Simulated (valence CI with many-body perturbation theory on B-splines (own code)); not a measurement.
**Es XVII: E2, M1 decay**

Method: relativistic CI+MBPT: five valence electrons over a frozen Dirac-Fock core [Xe] 4f14 5d10, radial functions for each j: 7 s, 7 p, 7 d, 7 f, 4 g, 2 h, with the one-electron correlation potential Σ1 (screened to all orders), the two-electron term Σ2, the three-electron term Σ3, Breit, model QED; selected single and double excitations, second order for the rest (own B-spline code, finite nucleus).

No measured spectrum was set against this ion. As an estimate, terms of the open shell hold to a few per cent of their energy, and close levels can change places; configurations with another count of f electrons can be misplaced by thousands of cm⁻¹. Core correlation moves these levels by up to 15000 cm⁻¹, and in measured spectra 5 to 20 % of such shifts remained as error; rates that hang on mixing are uncertain with them. Among the levels kept, up to 660 cm⁻¹ of a level comes from second order outside the variational space, and about a tenth of that is noise between levels of different J, which matters for small intervals. The lowest computed level is not the ground level that NIST lists (°, for many ions itself from theory). Only levels of the ground parity were solved; by the run's estimate the other parity begins above the list, which can be wrong where configurations are misplaced.

Lines 51 to 100 of 120 in falling wavelength, among levels below 9.799 eV, chosen from the decays that carry over 1 % of a level's rate. Wavelengths and rates use the calculated energies, so an error of 2000 cm⁻¹ moves a line at 523.5 nm by 10 % and its rate by three times that or more. Electric multipoles are in the length gauge, E1 and E2 with the static RPA response of the core. Weak lines are less certain than strong ones. Lines between different terms over intervals too small for the method are left out, as are lines whose strength nearly cancels. Where a level lies close to another of its J and parity, the split of strength between their lines is uncertain.

Levels are named by their leading jj configuration (3d3/2^4 stands for four electrons in 3d with j = 3/2), which in mixed levels can hold well under half, so a name can repeat and another be missing. Letters in brackets count levels of one name in rising energy.

| λ vac (nm) | Upper | Lower | Type | A (s⁻¹) | Branch % |
| --- | --- | --- | --- | --- | --- |
| 524.8 | (5f5/2^2 5f7/2 6s^2) J=11/2 | (5f5/2^3 6s^2) J=9/2 | M1 | 1.70e+02 | 75.0 |
| 523.5 | (5f5/2^2 5f7/2 6s^2) J=5/2 [a] | (5f5/2 5f7/2 6s^2 6p1/2) J=7/2 [a] | M1 | 1.38e+00 | 1.0 |
| 512.7 | (5f5/2 5f7/2 6s^2 6p1/2) J=7/2 [b] | (5f5/2^2 6s^2 6p1/2) J=7/2 | M1 | 1.55e+01 | 5.6 |
| 512.3 | (5f5/2 5f7/2 6s^2 6p1/2) J=5/2 | (5f5/2^2 6s^2 6p1/2) J=3/2 | M1 | 1.10e+02 | 89.8 |
| 490.1 | (5f5/2^2 5f7/2 6s^2) J=7/2 [c] | (5f5/2 5f7/2 6s^2 6p1/2) J=7/2 [b] | M1 | 1.26e+00 | 1.0 |
| 479.4 | (5f5/2 5f7/2 6s^2 6p1/2) J=13/2 | (5f5/2 5f7/2 6s^2 6p1/2) J=11/2 [a] | M1 | 1.23e+01 | 14.1 |
| 476.6 | (5f5/2 5f7/2 6s^2 6p1/2) J=3/2 [a] | (5f5/2^2 6s^2 6p1/2) J=3/2 | M1 | 4.33e+01 | 99.2 |
| 469.6 | (5f5/2 5f7/2 6s^2 6p1/2) J=9/2 [b] | (5f5/2^3 6s^2) J=9/2 | M1 | 6.53e+01 | 57.1 |
| 469.3 | (5f5/2^2 5f7/2 6s^2) J=9/2 [a] | (5f5/2 5f7/2 6s^2 6p1/2) J=11/2 [a] | M1 | 1.38e+01 | 4.7 |
| 468.3 | (5f5/2^2 6s^2 6p1/2) J=1/2 | (5f5/2 6s^2 6p1/2^2) J=5/2 | E2 | 1.58e-01 | 2.6 |
| 465.4 | (5f5/2 5f7/2^2 6s^2) J=9/2 [a] | (5f5/2 5f7/2 6s^2 6p1/2) J=7/2 [b] | M1 | 2.20e+01 | 5.7 |
| 465.3 | (5f5/2^2 5f7/2 6s^2) J=7/2 [c] | (5f5/2 5f7/2 6s^2 6p1/2) J=9/2 [b] | M1 | 2.18e+00 | 1.8 |
| 461.7 | (5f5/2^2 5f7/2 6s^2) J=7/2 [b] | (5f5/2 5f7/2 6s^2 6p1/2) J=7/2 [a] | M1 | 1.27e+01 | 6.8 |
| 455.6 | (5f5/2 6s^2 6p1/2^2) J=5/2 | (5f5/2^2 6s^2 6p1/2) J=9/2 | E2 | 7.48e-02 | 1.2 |
| 451.0 | (5f5/2 5f7/2 6s^2 6p1/2) J=7/2 [a] | (5f5/2^2 6s^2 6p1/2) J=5/2 | M1 | 2.72e+01 | 58.7 |
| 446.8 | (5f5/2 5f7/2 6s^2 6p1/2) J=7/2 [b] | (5f5/2^3 6s^2) J=9/2 | M1 | 4.21e+00 | 1.5 |
| 443.0 | (5f5/2 5f7/2^2 6s^2) J=9/2 [a] | (5f5/2 5f7/2 6s^2 6p1/2) J=9/2 [b] | M1 | 1.10e+02 | 28.4 |
| 437.8 | (5f5/2^2 5f7/2 6s^2) J=7/2 [c] | (5f5/2 5f7/2 6s^2 6p1/2) J=5/2 | M1 | 1.51e+01 | 12.4 |
| 434.8 | (5f5/2 5f7/2^2 6s^2) J=13/2 [a] | (5f5/2^2 5f7/2 6s^2) J=11/2 | M1 | 2.34e+01 | 6.4 |
| 407.6 | (5f7/2^2 6s^2 6p1/2) J=11/2 | (5f5/2 5f7/2 6s^2 6p1/2) J=9/2 [b] | M1 | 3.10e+01 | 17.9 |
| 406.2 | (5f5/2^2 5f7/2 6s^2) J=7/2 [a] | (5f5/2 6s^2 6p1/2^2) J=5/2 | M1 | 2.76e+01 | 15.4 |
| 403.0 | (5f5/2 5f7/2^2 6s^2) J=9/2 [a] | (5f5/2^2 5f7/2 6s^2) J=11/2 | M1 | 3.09e+01 | 8.0 |
| 400.0 | (5f5/2 5f7/2 6s^2 6p1/2) J=11/2 [a] | (5f5/2^2 6s^2 6p1/2) J=9/2 | M1 | 3.39e+02 | 96.3 |
| 395.7 | (5f5/2 5f7/2 6s^2 6p1/2) J=5/2 | (5f5/2^2 6s^2 6p1/2) J=5/2 | M1 | 1.11e+01 | 9.1 |
| 385.6 | (5f5/2^2 5f7/2 6s^2) J=7/2 [c] | (5f5/2 5f7/2 6s^2 6p1/2) J=7/2 [a] | M1 | 7.62e+00 | 6.3 |
| 384.5 | (5f5/2^2 5f7/2 6s^2) J=5/2 [a] | (5f5/2 6s^2 6p1/2^2) J=5/2 | M1 | 2.29e+01 | 16.8 |
| 380.4 | (5f5/2^2 5f7/2 6s^2) J=3/2 [a] | (5f5/2^2 6s^2 6p1/2) J=3/2 | M1 | 8.19e+01 | 87.8 |
| 370.1 | (5f5/2 5f7/2^2 6s^2) J=9/2 [a] | (5f5/2 5f7/2 6s^2 6p1/2) J=7/2 [a] | M1 | 1.04e+02 | 26.9 |
| 363.8 | (5f5/2 5f7/2^2 6s^2) J=9/2 [a] | (5f5/2 5f7/2 6s^2 6p1/2) J=9/2 [a] | M1 | 7.55e+01 | 19.6 |
| 363.4 | (5f5/2^3 6s^2) J=5/2 | (5f5/2^2 6s^2 6p1/2) J=7/2 | M1 | 1.96e+00 | 10.5 |
| 363.4 | (5f5/2^3 6s^2) J=5/2 | (5f5/2^2 6s^2 6p1/2) J=7/2 | E2 | 4.39e-01 | 2.4 |
| 360.9 | (5f5/2 5f7/2 6s^2 6p1/2) J=7/2 [b] | (5f5/2^2 6s^2 6p1/2) J=5/2 | M1 | 2.56e+02 | 92.4 |
| 352.2 | (5f5/2 5f7/2 6s^2 6p1/2) J=9/2 [a] | (5f5/2^2 6s^2 6p1/2) J=9/2 | M1 | 4.84e+01 | 54.3 |
| 350.1 | (5f5/2^2 5f7/2 6s^2) J=7/2 [b] | (5f5/2 6s^2 6p1/2^2) J=5/2 | M1 | 8.36e+01 | 44.9 |
| 346.6 | (5f5/2 5f7/2 6s^2 6p1/2) J=7/2 [a] | (5f5/2^2 6s^2 6p1/2) J=9/2 | M1 | 5.42e+00 | 11.7 |
| 344.1 | (5f5/2 5f7/2^2 6s^2) J=13/2 [a] | (5f5/2 5f7/2 6s^2 6p1/2) J=11/2 [a] | M1 | 3.19e+02 | 87.5 |
| 339.6 | (5f7/2^2 6s^2 6p1/2) J=11/2 | (5f5/2 5f7/2 6s^2 6p1/2) J=9/2 [a] | M1 | 8.52e+01 | 49.2 |
| 333.7 | (5f5/2^3 6s^2) J=5/2 | (5f5/2^2 6s^2 6p1/2) J=3/2 | M1 | 9.24e+00 | 49.5 |
| 329.0 | (5f5/2^3 6s^2) J=5/2 | (5f5/2^3 6s^2) J=9/2 | E2 | 2.81e-01 | 1.5 |
| 327.7 | (5f5/2 5f7/2 6s^2 6p1/2) J=11/2 [b] | (5f5/2^3 6s^2) J=9/2 | M1 | 1.40e+00 | 4.7 |
| 323.9 | (5f5/2^2 6s^2 6p1/2) J=1/2 | (5f5/2^2 6s^2 6p1/2) J=3/2 | M1 | 3.75e+00 | 62.5 |
| 323.9 | (5f5/2^2 6s^2 6p1/2) J=1/2 | (5f5/2^2 6s^2 6p1/2) J=3/2 | E2 | 2.03e-01 | 3.4 |
| 321.9 | (5f5/2^2 5f7/2 6s^2) J=11/2 | (5f5/2^2 6s^2 6p1/2) J=9/2 | M1 | 5.64e+01 | 24.9 |
| 318.2 | (5f5/2^2 5f7/2 6s^2) J=9/2 [a] | (5f5/2^2 6s^2 6p1/2) J=7/2 | M1 | 7.26e+01 | 24.9 |
| 315.6 | (5f5/2^2 5f7/2 6s^2) J=7/2 [a] | (5f5/2^2 6s^2 6p1/2) J=7/2 | M1 | 7.69e+00 | 4.3 |
| 312.1 | (5f5/2^2 5f7/2 6s^2) J=3/2 [a] | (5f5/2^2 6s^2 6p1/2) J=5/2 | M1 | 6.47e+00 | 6.9 |
| 304.5 | (5f5/2^2 5f7/2 6s^2) J=7/2 [c] | (5f5/2 6s^2 6p1/2^2) J=5/2 | M1 | 2.27e+01 | 18.6 |
| 291.5 | (5f5/2^2 5f7/2 6s^2) J=9/2 [a] | (5f5/2^3 6s^2) J=9/2 | M1 | 2.72e+01 | 9.3 |
| 289.3 | (5f5/2^2 5f7/2 6s^2) J=7/2 [a] | (5f5/2^3 6s^2) J=9/2 | M1 | 4.60e+00 | 2.6 |
| 281.5 | (5f5/2^2 5f7/2 6s^2) J=5/2 [a] | (5f5/2^2 6s^2 6p1/2) J=3/2 | M1 | 5.24e+01 | 38.4 |

Cost: the calculation behind this needed 13 min of wall time on one thread of AMD EPYC 9R14 (Zen 4). The host was shared, so the time is rough.
